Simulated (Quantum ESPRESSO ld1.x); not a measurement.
Species: At4+. Configuration: [Hg] 6p1 (the NIST ground configuration). Method: scalar-relativistic Kohn-Sham, PBE, spin-unpolarised, spherical densities, point nucleus; computed with ld1.x of Quantum ESPRESSO 7.5.

Radial electron density D(r) = 4 pi r^2 rho(r):

```
   r/bohr * D(r) (the largest magnitude, 162, reaches the edge; | marks zero)
0.0007938 |   *
0.0009241 |    *
 0.001067 |     *
 0.001242 |      *
 0.001435 |       *
  0.00167 |         *
 0.001945 |           *
 0.002246 |             *
 0.002615 |                *
  0.00302 |                   *
 0.003515 |                      *
  0.00406 |                          *
 0.004726 |                             *
 0.005502 |                                 *
 0.006354 |                                   *
 0.007397 |                                      *
 0.008543 |                                       *
 0.009945 |                                        *
  0.01149 |                                       *
  0.01337 |                                      *
  0.01557 |                                    *
  0.01798 |                                   *
  0.02093 |                                   *
  0.02417 |                                     *
  0.02814 |                                         *
   0.0325 |                                              *
  0.03783 |                                                   *
  0.04404 |                                                      *
  0.05086 |                                                      *
  0.05921 |                                                   *
  0.06838 |                                              *
  0.07961 |                                           *
  0.09194 |                                           *
    0.107 |                                               *
   0.1246 |                                                   *
   0.1439 |                                                  *
   0.1675 |                                           *
   0.1935 |                                   *
   0.2252 |                              *
   0.2601 |                              *
   0.3028 |                                  *
   0.3525 |                                   *
   0.4071 |                              *
    0.474 |                     *
   0.5474 |               *
   0.6372 |           *
   0.7359 |         *
   0.8567 |        *
   0.9974 |       *
    1.152 |     *
    1.341 |   *
    1.549 | *
    1.803 |*
    2.082 |*
    2.424 *
    2.822 *
    3.259 *
    3.794 *
    4.381 *
    5.101 *
    5.891 *
```

D(r) has 4 maxima, at r = 0.00995, 0.0473, 0.132, 0.333 bohr, and minima at 0.0195, 0.0842, 0.236 bohr, inside which lie 1.86, 10.98, 30.05 electrons.

The run behind this took 2.2 s of wall time on one thread (processor not recorded).
